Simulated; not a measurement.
CH8Al2SSi (`C[SiH2][AlH][S][AlH2]`), 13 atoms. The species carries charge 0 and has multiplicity 1. All runs use 4 threads of an Arm Neoverse V1 on a shared host. Correlated methods freeze the cores.

(1) Give the basis size and wall time and peak host memory of each of these runs. RKS ωB97M-V/def2-QZVPP energy; RKS r2SCAN0-D4/def2-TZVPP energy; RKS PBE0-D4/def2-TZVP relaxation (27 steps); RKS B97M-V/def2-TZVPP energy; RKS PBE0-D4/def2-QZVPP energy; RHF-MP2/def2-QZVPP energy; RKS PBE0-D4/def2-TZVP frequencies; RKS PBE0-D4/def2-SVP energy; RKS r2SCAN-D4/def2-TZVPP energy and forces; RHF-CCSD(T)/def2-SVP energy; direct RPA on PBE orbitals/def2-TZVPP energy; RHF-CCSD(T)/def2-TZVPP energy. (Estimate.)

Answers

(1) The calculation gave: Other jobs shared the machine, so times are rough.

| level | job | functions | wall time | peak host memory (GiB) |
| --- | --- | --- | --- | --- |
| RKS PBE0-D4/def2-SVP | energy | 126 | 1.7 s | 0.29 |
| RHF-CCSD(T)/def2-SVP | energy | 126 | 6 s | 0.6 |
| direct RPA on PBE orbitals/def2-TZVPP | energy | 311 | 8 s | 0.85 |
| RKS r2SCAN-D4/def2-TZVPP | energy and forces | 311 | 8 s | 0.57 |
| RKS r2SCAN0-D4/def2-TZVPP | energy | 311 | 9.5 s | 1.1 |
| RKS B97M-V/def2-TZVPP | energy | 311 | 14 s | 0.65 |
| RKS PBE0-D4/def2-QZVPP | energy | 577 | 19 s | 2.8 |
| RKS ωB97M-V/def2-QZVPP | energy | 577 | 38 s | 3.3 |
| RHF-MP2/def2-QZVPP | energy | 577 | 39 s | 4.5 |
| RKS PBE0-D4/def2-TZVP | relaxation (27 steps) | 227 | 2.5 min | 0.76 |
| RKS PBE0-D4/def2-TZVP | frequencies | 227 | 4.6 min | 0.76 |
| RHF-CCSD(T)/def2-TZVPP | energy | 311 | 13 min | 3.8 |
